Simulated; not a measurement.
Someone proposes this structure and relaxes it. CH4BN (intended: SMILES [H]/N=C/B), H6 moved onto N2.

```xyz
7

H      1.8721    -0.1062     0.0587
N      0.8656    -0.3247     0.0340
C     -0.0056     0.6156     0.0357
B     -1.5279     0.2708    -0.0020
H      0.3090     1.6545     0.0631
H      0.3719    -1.2545    -0.1575
H     -1.8852    -0.8553    -0.0321
```
Charge 0, spin multiplicity 1.

Method: PBE/def2-TZVP, restricted.

After 15 energy evaluations the energy has fallen by 49.3 kcal/mol and it keeps the bonding that the shown geometry already has, which is not the intended one, SMILES [H]/B=C/N. The end point (C1): minimum.

Final geometry:
Bonds (Å): H1–N2 1.019, N2–C3 1.412, N2–H6 1.018, C3–B4 1.395, C3–H5 1.107, B4–H7 1.180; angles (°): H1–N2–C3 112.6, H1–N2–H6 108.8, C3–N2–H6 112.7, N2–C3–B4 139.3, N2–C3–H5 113.7, B4–C3–H5 106.7, C3–B4–H7 172.7.

Another start of this set ends 36.2 kcal/mol lower at this level (B1CN1; Cs). Bonds are judged by distance (1.2 times the sum of covalent radii, 1.32 for bridging hydrogen, 1.5 where pieces are held stiffly; atoms across a flat four-ring of two O, N, S or halogen bridges, and doubly bridged s-block atoms, are not joined).
